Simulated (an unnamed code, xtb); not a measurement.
## C4H5ClO2: which of two isomers lies lower

Structure a is `O=C(O)/C=C/CCl`, a singlet and structure b is `C/C(=C/Cl)C(=O)O`, a singlet. Both are isolated molecules in the gas phase, relaxed with r2SCAN-D4/def2-SVP; the shapes shown needn't be the lowest conformers.

a (Å):

```xyz
12

C    -0.3509    0.6610   -1.5419
C    -1.1284    0.6332   -0.2829
C    -0.5102    0.7907    0.8985
C    -1.2128    0.8013    2.2058
Cl   -0.5486   -0.4946    3.2828
O     0.8449    0.8251   -1.6332
O    -1.1504    0.4759   -2.6144
H    -0.5672    0.5041   -3.3929
H    -2.2097    0.4785   -0.3594
H     0.5787    0.9268    0.9045
H    -1.0508    1.7505    2.7396
H    -2.2921    0.6236    2.1026
```

b (Å):

```yaml
atoms:
  - { symbol: C, position_ang: [0.0298, 0.5882, 0.8098] }
  - { symbol: C, position_ang: [-0.9274, 0.0542, -0.2189] }
  - { symbol: C, position_ang: [-0.6464, -1.1106, -0.8437] }
  - { symbol: C, position_ang: [-2.1196, 0.9183, -0.4270] }
  - { symbol: Cl, position_ang: [-1.5591, -1.9344, -2.0447] }
  - { symbol: O, position_ang: [-2.2831, 1.9518, 0.1885] }
  - { symbol: O, position_ang: [-3.0010, 0.4782, -1.3410] }
  - { symbol: H, position_ang: [0.8969, -0.0743, 0.9368] }
  - { symbol: H, position_ang: [-0.4773, 0.7076, 1.7801] }
  - { symbol: H, position_ang: [0.3819, 1.5911, 0.5218] }
  - { symbol: H, position_ang: [0.2730, -1.6495, -0.5940] }
  - { symbol: H, position_ang: [-3.7098, 1.1453, -1.3570] }
```

Question: Which of the two would you expect CCSD(T)/def2-SVP + ΔMP2/def2-TZVPP electronic energies to favour?

Answer: Not settled: CCSD(T)/def2-SVP + ΔMP2/def2-TZVPP gives E(b) − E(a) = +1.62 kcal/mol, but this leans on the basis-set step: CCSD(T) alone gives +0.56 kcal/mol.

Level by level:

```json
{"level": "GFN2-xTB", "geometry": "GFN2-xTB", "E(b) − E(a) (kcal/mol)": "−4.00", "departure from the last row (kcal/mol)": "−5.62", "job, with rough time for the two": "optimisation"}
{"level": "HF/STO-3G", "geometry": "GFN2-xTB", "E(b) − E(a) (kcal/mol)": "+3.44", "departure from the last row (kcal/mol)": "+1.82", "job, with rough time for the two": "single point, 0.74 s"}
{"level": "r2SCAN-D4/def2-SVP//GFN2-xTB", "geometry": "GFN2-xTB", "E(b) − E(a) (kcal/mol)": "−0.18", "departure from the last row (kcal/mol)": "−1.80", "job, with rough time for the two": "single point, 4.2 s"}
{"level": "r2SCAN-D4/def2-SVP", "geometry": "r2SCAN-D4/def2-SVP", "E(b) − E(a) (kcal/mol)": "−0.70", "departure from the last row (kcal/mol)": "−2.32", "job, with rough time for the two": "optimisation, 47 s"}
{"level": "HF/def2-SVP", "geometry": "r2SCAN-D4/def2-SVP", "E(b) − E(a) (kcal/mol)": "+5.47", "departure from the last row (kcal/mol)": "+3.85", "job, with rough time for the two": "part of the CCSD(T) run"}
{"level": "MP2/def2-SVP", "geometry": "r2SCAN-D4/def2-SVP", "E(b) − E(a) (kcal/mol)": "−0.41", "departure from the last row (kcal/mol)": "−2.04", "job, with rough time for the two": "part of the CCSD(T) run"}
{"level": "CCSD(T)/def2-SVP", "geometry": "r2SCAN-D4/def2-SVP", "E(b) − E(a) (kcal/mol)": "+0.56", "departure from the last row (kcal/mol)": "−1.06", "job, with rough time for the two": "single point"}
{"level": "CCSD(T)/def2-SVP + ΔMP2/def2-TZVPP", "geometry": "r2SCAN-D4/def2-SVP", "E(b) − E(a) (kcal/mol)": "+1.62", "departure from the last row (kcal/mol)": "", "job, with rough time for the two": "single point, 94 s"}
```

As drawn, both hold the same kinds of bond in the same numbers. Structure a has 0 methyl groups, b 1.

GFN2-xTB, r2SCAN-D4/def2-SVP put the two in the other order. r2SCAN-D4/def2-SVP//GFN2-xTB, MP2/def2-SVP find them nearly level. The largest departure from CCSD(T)/def2-SVP + ΔMP2/def2-TZVPP is that of GFN2-xTB, 5.62 kcal/mol. The last row adds to CCSD(T) the change of the MP2 difference between the two basis sets, here +1.06 kcal/mol.

With thermal terms from frequencies at re-optimised GFN2-xTB minima (ideal gas, soft modes damped towards free rotors, one conformer each, 298.15 K, 1 atm): the zero-point term adds −0.09 kcal/mol; ΔH is +1.65 and ΔG +1.78 kcal/mol.

The correlated steps freeze 11 core orbitals. Run with the unnamed code, xtb 6.7.1; the last row on 2 threads of Intel(R) Xeon(R) Processor @ 2.70GHz on a shared host.
